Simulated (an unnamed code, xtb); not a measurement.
## C5H5BrCl2: which of two isomers lies lower

We compare I, `C/C=C(Cl)\C(Br)=C/Cl`, a singlet, with II, `C=C/C=C(/Br)C(Cl)Cl`, a singlet. Both are isolated molecules in the gas phase, relaxed with r2SCAN-D4/def2-SVP; the shapes shown needn't be the lowest conformers.

I (Å):

```xyz
13

C    -0.3430    0.6969    1.8932
C    -0.1203    1.8188    0.9391
C     0.8510    1.8808    0.0091
C     1.8882    0.8711   -0.2112
C     2.8293    0.4756    0.6656
Br    1.9091    0.0468   -1.9336
Cl    0.9443    3.2555   -1.0754
Cl    2.9945    1.1495    2.2458
H    -0.0864    1.0058    2.9220
H    -1.4079    0.4117    1.9037
H     0.2585   -0.1894    1.6480
H    -0.8030    2.6747    0.9937
H     3.5622   -0.2995    0.4302
```

II (Å):

```xyz
13

C    -1.3746   -0.2205    0.0477
C    -0.0956   -0.0740   -0.3510
C     1.0050    0.0320    0.5840
C     2.3187    0.1809    0.2852
C     2.8696    0.2635   -1.0972
Br    3.5920    0.2990    1.6778
Cl    3.6688    1.8435   -1.3953
Cl    3.9937   -1.0937   -1.4414
H    -1.6362   -0.2660    1.1100
H    -2.1902   -0.2983   -0.6752
H     0.1164   -0.0336   -1.4254
H     0.7391   -0.0140    1.6459
H     2.0667    0.1863   -1.8381
```

Question: Estimate E(II) − E(I) at the level CCSD(T)/def2-SVP + ΔMP2/def2-TZVPP.

Answer: Calculated at CCSD(T)/def2-SVP + ΔMP2/def2-TZVPP: E(II) − E(I) = +2.6 kcal/mol, so structure I lies lower.

How the difference moves with the method:

```csv
level,geometry,E(II) − E(I) (kcal/mol),departure from the last row (kcal/mol),"job, with rough time for the two"
GFN2-xTB,GFN2-xTB,+10.3,+7.7,optimisation
HF/STO-3G,GFN2-xTB,+7.0,+4.5,"single point, 0.72 s"
r2SCAN-D4/def2-SVP//GFN2-xTB,GFN2-xTB,+4.0,+1.4,"single point, 5.4 s"
r2SCAN-D4/def2-SVP,r2SCAN-D4/def2-SVP,+3.6,+1.1,"optimisation, 48 s"
HF/def2-SVP,r2SCAN-D4/def2-SVP,+1.7,−0.9,part of the CCSD(T) run
MP2/def2-SVP,r2SCAN-D4/def2-SVP,+4.6,+2.0,part of the CCSD(T) run
CCSD(T)/def2-SVP,r2SCAN-D4/def2-SVP,+3.8,+1.2,single point
CCSD(T)/def2-SVP + ΔMP2/def2-TZVPP,r2SCAN-D4/def2-SVP,+2.6,,"single point, 2.9 min"
```

As drawn, both hold the same kinds of bond in the same numbers. Structure I has 1 methyl group, II 0.

None of the levels shown reverses the order. The largest departure from CCSD(T)/def2-SVP + ΔMP2/def2-TZVPP is that of GFN2-xTB, 7.7 kcal/mol. The last row adds to CCSD(T) the change of the MP2 difference between the two basis sets, here −1.2 kcal/mol.

With thermal terms from frequencies at re-optimised GFN2-xTB minima (ideal gas, soft modes damped towards free rotors, one conformer each, 298.15 K, 1 atm): the zero-point term adds −0.2 kcal/mol; ΔH is +2.2 and ΔG +2.3 kcal/mol.

The correlated steps freeze 24 core orbitals; the filled d shell of Br is correlated, in a basis made for valence electrons. Programs: unnamed code, xtb 6.7.1; the last row on 4 threads of Arm Neoverse V1 on a shared host.
